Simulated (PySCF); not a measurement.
C6H6O, SMILES O1CC(=C1)CC#C.

The structure is a stationary point at B3LYP-D3(BJ)/def2-SVP. This is a generated structure with no PubChem entry under its InChIKey; it may be hypothetical. One conformer was computed; it need not be the lowest.

Two levels are set side by side: TDDFT-PBE/def2-SVPD (PySCF) and TDDFT-B3LYP/def2-SVPD (PySCF). Vertical, same geometry. The lowest singlet is HOMO→LUMO+1 35 %, HOMO→LUMO 35 %, HOMO→LUMO+2 26 % with PBE and HOMO→LUMO+1 52 %, HOMO→LUMO 45 % with the other functional; states are paired by order. Differences are taken from unrounded values.

```csv
quantity,TDDFT-B3LYP
lowest singlet excitation (eV),5.71
lowest triplet excitation (TDA) (eV),3.90
```

### Question
What does TDDFT-PBE give, and how far is it from TDDFT-B3LYP? (An estimate is asked for; the answer gives what the named calculation found.)

### Answer

```
quantity                              TDDFT-PBE  TDDFT-PBE minus TDDFT-B3LYP
------------------------------------  ---------  ---------------------------
lowest singlet excitation (eV)             5.17                        -0.53
lowest triplet excitation (TDA) (eV)       3.89                        -0.01
```

A lower first singlet is the usual sign of a functional without exact exchange. Differences between two approximate levels are no errors against the true value.

Rough cost on one machine, each run with all the roots and properties that it gave: TDDFT-B3LYP against TDDFT-PBE about 4 times.
